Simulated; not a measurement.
Am94+, 1 electrons, occupied as 1s1 (the NIST ground configuration).

Calculated with a radial shooting solver on a logarithmic mesh with Libxc functionals: scalar-relativistic Kohn-Sham, exchange-only LDA, spin-polarised, spherical densities, point nucleus; open shells are filled with parallel spins first (spin-orbit coupling, left out, can overturn this in heavy ions).

Energy parts (eV):
total: -142590.70
kinetic: 197830.61
electron-nucleus: -340553.23
Hartree: 1018.63
exchange: -886.70

Orbitals (lengths in bohr, moments of r in powers of bohr; <r^-3> diverges for s and p1/2):
| orbital | occ. | eigenvalue (eV) | <r> | <r^-3> |
|---|---|---|---|---|
| 1s up | 1 | -141867.6 | 0.01286 | - |

The highest occupied level is 1s up at -141868 eV. Spin moment in Bohr magnetons: 1. For comparison, the ionisation energy in NIST's Atomic Spectra Database is 142154 eV (theoretical). In exact Kohn-Sham theory the highest level is minus the ionisation energy; the functional's error, spin-orbit coupling or QED terms that a run lacks, the filling of open shells and the uncertainty of a tabulated value can all part the two.

The calculation behind this took 0.03 s of wall time on one thread (processor not recorded).
